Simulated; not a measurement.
A set of 12 reactions (ligand exchange), with CCSD(T)/CBS values in kJ/mol:

| reaction | ΔE |
| --- | --- |
| `[F][Al]([F])[S][AlH2]` + CH₃NH₂ → `C[NH][AlH2]` + `[F][Al]([F])[SH]` | 50.4 |
| `C[SiH](O)[GeH2][OH]` + `C[Si](O)(O)O` → `C[SiH](O)O[Si](C)(O)O` + `[OH][GeH3]` | -128.9 |
| `SCBCl` + `BC(O)O` → `BC(O)OBCl` + CH₃SH | -121.9 |
| `BCO[SiH2][AlH2]` + `[NH2][AlH][Cl]` → `B[NH][AlH][Cl]` + `CO[SiH2][AlH2]` | -127.8 |
| `O[SiH](O)C#C[SiH3]` + H₂S → `O[SiH](O)S` + `C#C[SiH3]` | -22.3 |
| `NCC[SiH2]N` + `N[SiH](N)O` → `N[SiH2]N[SiH](N)O` + `CCN` | -88.5 |
| `CC(C)S[SiH3]` + `C=CN[SiH2]Cl` → `C=CN([SiH3])[SiH2]Cl` + `CC(C)S` | 17.2 |
| `CB[SiH]([SiH3])Cl` + PH₃ → `CBP` + `[SiH3][SiH2]Cl` | -36.8 |
| `CBBN` + `[SH][GeH3]` → `NB[S][GeH3]` + `BC` | -92.7 |
| `NB(O)[SiH2]F` + `BO` → `BO[SiH2]F` + `NBO` | -128.4 |
| `F[BH][GeH2][F]` + `B[SiH2]O` → `B[SiH2]OBF` + `[F][GeH3]` | -173.9 |
| `C=[CH][In]([F])[Cl]` + `O[SiH3]` → `[F][In]([Cl])[O][SiH3]` + `C=C` | -34.6 |

Isolated molecules relaxed with PBE0-D4/def2-TZVP; ΔE leaves out vibrations. CBS: MP2 limit from def2 TZ/QZ plus the TZ coupled-cluster correction, frozen cores. This one scheme is used for every species. Functionals use def2-TZVPP. B3LYP here is the variant with VWN-RPA as its local correlation; programs differ in this. def2 core potentials past Kr. For Ge, In outer-core shells are correlated without core-valence functions, which leaves a few kJ/mol of doubt a bond. Scalar relativity is left out up to krypton. One conformer a species, not always the lowest. Close contacts that the SMILES don't draw, and that count in the energies: Al···F 1.99 Å in `[F][Al]([F])[S][AlH2]`; O···B 1.66 Å in `BC(O)O`; O···B 1.70 Å in `BC(O)OBCl`; H···Al 1.99 Å in `B[NH][AlH][Cl]`.

Problem. Give the mean, mean absolute and largest difference (level minus CCSD(T)/CBS, kJ/mol) for: PBE-D4, PBE0-D4, B3LYP-D4, ωB97X-V, ωB97M-V, B2PLYP, r2SCAN, B3LYP, HF/def2-TZVPP, MP2/def2-TZVPP, CCSD(T)/def2-TZVPP, HF/def2-QZVPP, MP2/def2-QZVPP, SCS-MP2/def2-QZVPP. (An estimate is asked.)

Solution. The calculation gave: 
```json
{"level": "PBE-D4", "mean": "8.4", "mean absolute": "9.0", "largest": "28.1"}
{"level": "PBE0-D4", "mean": "5.4", "mean absolute": "5.9", "largest": "17.5"}
{"level": "B3LYP-D4", "mean": "0.2", "mean absolute": "4.2", "largest": "-12.5"}
{"level": "ωB97X-V", "mean": "1.3", "mean absolute": "1.9", "largest": "6.0"}
{"level": "ωB97M-V", "mean": "0.4", "mean absolute": "1.7", "largest": "5.6"}
{"level": "B2PLYP", "mean": "-1.3", "mean absolute": "3.3", "largest": "-9.7"}
{"level": "r2SCAN", "mean": "1.7", "mean absolute": "3.2", "largest": "9.4"}
{"level": "B3LYP", "mean": "1.2", "mean absolute": "5.1", "largest": "-14.3"}
{"level": "HF/def2-TZVPP", "mean": "-7.4", "mean absolute": "11.2", "largest": "-27.2"}
{"level": "MP2/def2-TZVPP", "mean": "-2.8", "mean absolute": "4.3", "largest": "-10.3"}
{"level": "CCSD(T)/def2-TZVPP", "mean": "-0.6", "mean absolute": "2.2", "largest": "-4.2"}
{"level": "HF/def2-QZVPP", "mean": "-8.5", "mean absolute": "12.3", "largest": "-30.0"}
{"level": "MP2/def2-QZVPP", "mean": "-2.8", "mean absolute": "3.5", "largest": "-9.9"}
{"level": "SCS-MP2/def2-QZVPP", "mean": "-3.6", "mean absolute": "4.0", "largest": "-9.9"}
```

The largest T1 diagnostic in the set is 0.015, for `[F][In]([Cl])[O][SiH3]` (customary mark 0.02).

CCSD(T)/CBS is a level of theory with its own doubt, and the functionals carry their triple-zeta basis error, so these figures describe this set and don't rank the functionals.

Wall-clock times of runs on species here (3 to 18 atoms): PBE0-D4/def2-TZVPP single point (48 runs), 0.25 to 9 s each on 2 to 4 threads, plus one NVIDIA H100 GPU for 6 of the runs; B3LYP-D4/def2-TZVPP single point (48 runs), 0.25 to 7.5 s each on 2 to 4 threads, plus one NVIDIA H100 GPU for 6 of the runs; wB97X-V/def2-TZVPP single point (48 runs), 0.45 to 14 s each on 2 to 4 threads, plus one NVIDIA H100 GPU for 6 of the runs; CCSD(T)/def2-QZVPP single point (8 runs), 6.5 to 37 s each on 2 to 4 threads, plus one NVIDIA H100 GPU for 3 of the runs; PBE0-D4/def2-TZVP relaxation (48 runs), 0.6 s to 2 min each on 2 to 4 threads, plus one NVIDIA H100 GPU for 6 of the runs; PBE0-D4/def2-TZVP vibrational analysis (39 runs), 2.9 s to 3.5 min each on 2 to 4 threads, plus one NVIDIA H100 GPU for one of the runs. They ran on various AMD EPYC, Arm Neoverse and Intel Xeon processors (where recorded). Some hosts and some GPUs were shared with other jobs. The program was a development build.
